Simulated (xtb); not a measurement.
xtb input (GFN2-xTB):

```bash
xtb mol.xyz --gfn 2 --ohess tight --chrg -1 --uhf 0
```
mol.xyz:
```
15

C      2.42803188     0.35013397    -0.41753726
C      1.24156515    -0.47953646     0.08392149
C     -0.06064939     0.26382965    -0.19976939
C     -1.33397371    -0.47694674     0.26677023
O     -1.23163642    -1.63680170     0.77338766
C     -2.68674401     0.18488898     0.05793022
H      2.44509929     1.34525220     0.09356838
H      2.35836104     0.55669724    -1.45132480
H      3.30495538    -0.23395090    -0.23864607
H      1.22844065    -1.41939061    -0.44317569
H      1.29174090    -0.68926291     1.12182926
H     -0.11044711     1.21335123     0.34968554
H     -2.82740147     0.34968530    -1.03517359
H     -2.69479901     1.08672101     0.63836923
H     -3.46332930    -0.50303050     0.44758918
```

Output:

```
           -------------------------------------------------
          |                Calculation Setup                |
           -------------------------------------------------

           -------------------------------------------------
          |                 G F N 2 - x T B                 |
           -------------------------------------------------

        Reference                      10.1021/acs.jctc.8b01176
      * Hamiltonian:
        H0-scaling (s, p, d)           1.850000    2.230000    2.230000
        zeta-weighting                 0.500000
      * Dispersion:
        s8                             2.700000
        a1                             0.520000
        a2                             5.000000
        s9                             5.000000
      * Repulsion:
        kExp                           1.500000    1.000000
        rExp                           1.000000
      * Coulomb:
        alpha                          2.000000
        third order                    shell-resolved
        anisotropic                    true
        a3                             3.000000
        a5                             4.000000
        cn-shift                       1.200000
        cn-exp                         4.000000
        max-rad                        5.000000

          ...................................................
          :                      SETUP                      :
          :.................................................:
          :  # basis functions                  33          :
          :  # atomic orbitals                  33          :
          :  # shells                           21          :
          :  # electrons                        36          :
          :  max. iterations                   250          :
          :  Hamiltonian                  GFN2-xTB          :
          :  restarted?                      false          :
          :  GBSA solvation                  false          :
          :  PC potential                    false          :
          :  electronic temp.          300.0000000     K    :
          :  accuracy                    1.0000000          :
          :  -> integral cutoff          0.2500000E+02      :
          :  -> integral neglect         0.1000000E-07      :
          :  -> SCF convergence          0.1000000E-05 Eh   :
          :  -> wf. convergence          0.1000000E-03 e    :
          :  Broyden damping             0.4000000          :
          :  net charge                         -1          :
          :  unpaired electrons                  0          :
          ...................................................

 iter      E             dE          RMSdq      gap      omega  full diag
   1    -19.5912984 -0.195913E+02  0.434E+00    3.51       0.0  T
   2    -19.6403716 -0.490732E-01  0.271E+00    2.28       1.0  T
   3    -19.6838656 -0.434941E-01  0.191E+00    3.41       1.0  T
   4    -19.7137753 -0.299096E-01  0.752E-01    2.77       1.0  T
   5    -19.7137021  0.731981E-04  0.188E-01    2.66       1.0  T
   6    -19.7140558 -0.353706E-03  0.650E-02    2.72       1.0  T
[...]
   Z      Z             #   av. dist./Å        max./Å        min./Å
   1 H    6 C           9     1.0921376     1.1048866     1.0860095
   6 C    6 C           2     1.4492041     1.5360139     1.3623943

           -------------------------------------------------
          |               Frequency Printout                |
           -------------------------------------------------
 projected vibrational frequencies (cm⁻¹)
eigval :       -0.00    -0.00    -0.00    -0.00     0.00     0.00
eigval :       32.22    67.70   133.10   181.95   261.06   361.68
eigval :      427.87   517.89   569.22   646.70   789.42   892.31
eigval :      924.92   970.77   982.42  1052.13  1076.44  1123.91
eigval :     1213.67  1252.93  1314.18  1352.94  1387.56  1412.16
eigval :     1483.15  1497.61  1510.82  1512.58  1519.34  1688.87
eigval :     2782.12  2937.45  2957.14  2962.12  2968.67  2978.89
eigval :     2983.48  2987.44  3020.72
 reduced masses (amu)
   1:  9.91   2: 11.32   3: 11.19   4: 10.63   5: 11.37   6: 11.46   7:  1.54   8:  9.55
   9:  8.83  10:  5.05  11:  6.57  12:  9.40  13:  8.73  14:  9.54  15: 10.48  16:  3.59
  17:  4.22  18:  7.72  19:  7.09  20:  4.85  21:  5.33  22:  8.54  23:  5.23  24:  8.79
Molecule has no symmetry elements
It seems to be the C1 point group
  25:  6.14  26:  3.35  27:  4.05  28:  3.24  29:  3.06  30:  8.58  31:  2.00  32:  1.65
  33:  1.72  34:  1.58  35:  1.63  36: 12.06  37:  1.70  38:  1.77  39:  1.88  40:  1.77
  41:  1.68  42:  1.89  43:  1.42  44:  1.66  45:  1.64
 IR intensities (km·mol⁻¹)
   1:  2.14   2:  8.31   3:  9.16   4:  5.69   5: 10.28   6:  7.52   7:  0.52   8:  3.65
   9:  5.59  10:  4.85  11:  6.30  12:  3.32  13:  1.68  14: 25.68  15:  2.99  16:  0.33
  17:  4.70  18: 17.59  19: 38.54  20: 18.44  21: 13.08  22:  7.40  23: 15.52  24: 12.26
  25: 75.03  26:  6.79  27: 55.28  28:  2.71  29:  2.90  30:103.54  31:  4.70  32:  1.03
  33:  1.19  34:  0.78  35:  0.81  36:489.82  37:228.42  38:159.85  39:109.33  40: 27.60
  41: 25.56  42: 82.44  43: 89.07  44:283.03  45: 53.68
 Raman intensities (Ä⁴*amu⁻¹)
   1:  0.00   2:  0.00   3:  0.00   4:  0.00   5:  0.00   6:  0.00   7:  0.00   8:  0.00
   9:  0.00  10:  0.00  11:  0.00  12:  0.00  13:  0.00  14:  0.00  15:  0.00  16:  0.00
  17:  0.00  18:  0.00  19:  0.00  20:  0.00  21:  0.00  22:  0.00  23:  0.00  24:  0.00
  25:  0.00  26:  0.00  27:  0.00  28:  0.00  29:  0.00  30:  0.00  31:  0.00  32:  0.00
  33:  0.00  34:  0.00  35:  0.00  36:  0.00  37:  0.00  38:  0.00  39:  0.00  40:  0.00
  41:  0.00  42:  0.00  43:  0.00  44:  0.00  45:  0.00
 output can be read by thermo (or use thermo option).
 writing <g98.out> molden fake output.
 recommended (thermochemical) frequency scaling factor: 1.0
           -------------------------------------------------
          |             Thermodynamic Functions             |
           -------------------------------------------------

c1  symmetry found (for desy threshold:  0.10E+00) used in thermo

          ...................................................
          :                      SETUP                      :
          :.................................................:
          :  # frequencies                          39      :
          :  # imaginary freq.                       0      :
          :  linear?                             false      :
          :  only rotor calc.                    false      :
          :  symmetry                               c1      :
          :  rotational number                       1      :
          :  scaling factor                  1.0000000      :
          :  rotor cutoff                   50.0000000 cm⁻¹ :
          :  imag. cutoff                  -20.0000000 cm⁻¹ :
          :.................................................:

    mode    ω/cm⁻¹     T·S(HO)/kcal·mol⁻¹    T·S(FR)/kcal·mol⁻¹   T·S(vib)
   ------------------------------------------------------------------------
       1     32.22    -1.69588 ( 14.70%)    -1.18601 ( 85.30%)    -1.26098
       2     67.70    -1.25790 ( 77.07%)    -0.96640 ( 22.93%)    -1.19107
       3    133.10    -0.86486 ( 98.05%)    -0.76633 (  1.95%)    -0.86293
       4    181.95    -0.68823 ( 99.43%)    -0.67377 (  0.57%)    -0.68815
       5    261.06    -0.49333 ( 99.87%)    -0.56685 (  0.13%)    -0.49343
   ------------------------------------------------------------------------

   temp. (K)  partition function   enthalpy   heat capacity  entropy
                                   cal/mol     cal/K/mol   cal/K/mol   J/K/mol
 298.15  VIB   234.                 3136.982     19.186     19.672
         ROT  0.174E+06              888.752      2.981     26.963
         INT  0.407E+08             4025.734     22.167     46.635
         TR   0.760E+27             1481.254      4.968     39.220
         TOT                        5506.9884    27.1353    85.8548   359.2164

       T/K    H(0)-H(T)+PV         H(T)/Eh          T*S/Eh         G(T)/Eh
   ------------------------------------------------------------------------
    298.15    0.877594E-02    0.133473E+00    0.407924E-01    0.926804E-01
   ------------------------------------------------------------------------

         :::::::::::::::::::::::::::::::::::::::::::::::::::::
         ::                  THERMODYNAMIC                  ::
         :::::::::::::::::::::::::::::::::::::::::::::::::::::
Note: The following floating-point exceptions are signalling: IEEE_UNDERFLOW_FLAG IEEE_DENORMAL
normal termination of xtb
         :: total free energy         -19.431425745033 Eh   ::
         ::.................................................::
         :: total energy              -19.524106097124 Eh   ::
         :: zero point energy           0.124696779828 Eh   ::
         :: G(RRHO) w/o ZPVE           -0.032016427737 Eh   ::
         :: G(RRHO) contrib.            0.092680352091 Eh   ::
         :::::::::::::::::::::::::::::::::::::::::::::::::::::

optimized geometry written to: xtbopt.xyz

           -------------------------------------------------
          | TOTAL ENERGY              -19.524106097124 Eh   |
          | TOTAL ENTHALPY            -19.390633372734 Eh   |
          | TOTAL FREE ENERGY         -19.431425745033 Eh   |
          | GRADIENT NORM               0.000180221188 Eh/α |
          | HOMO-LUMO GAP               4.606190802938 eV   |
           -------------------------------------------------

------------------------------------------------------------------------
------------------------------------------------------------------------
 total:
 SCF:
 ANC optimizer:
 analytical hessian:
```
